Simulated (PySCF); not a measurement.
A calculated (r2SCANh, PySCF 2.14, aug-cc-pwCVTZ-DK3, scalar relativity by spin-free X2C-1e) atom or ion has these occupied shells.

```csv
shell,electrons,orbital energy (eV),"rms radius, mean of both spins (bohr)"
1s α,1,-95620.4,0.0172
1s β,1,-95620.4,0.0172
2s α,1,-17378.3,0.0694
2s β,1,-17378.3,0.0694
2p α,3,-14871.1,0.0644
2p β,3,-14871.1,0.0644
3s α,1,-4261.1,0.177
3s β,1,-4261.1,0.177
3p α,3,-3541.8,0.181
3p β,3,-3541.8,0.181
3d α,5,-2799.7,0.165
3d β,5,-2799.7,0.165
4s α,1,-1014.8,0.386
4s β,1,-1014.7,0.386
4p α,3,-776.28,0.412
4p β,3,-776.25,0.412
4d α,5,-498.11,0.436
4d β,5,-498.08,0.436
4f α,7,-199.26,0.455
4f β,7,-199.23,0.455
5s α,1,-191.40,0.838
5s β,1,-191.31,0.838
5p α,3,-121.99,0.949
5p β,3,-121.93,0.949
5d α,5,-41.464,1.20
5d β,5,-41.347,1.20
6s α,1,-20.906,2.10
6s β,1,-19.891,2.10
6p α,3,-7.757,2.80
6p β,2,-7.005,2.80
```

Question: Name the element and its charge.

Answer: At (astatine, neutral), in [Xe] 4f14 5d10 6s2 6p5, 2P determinant.
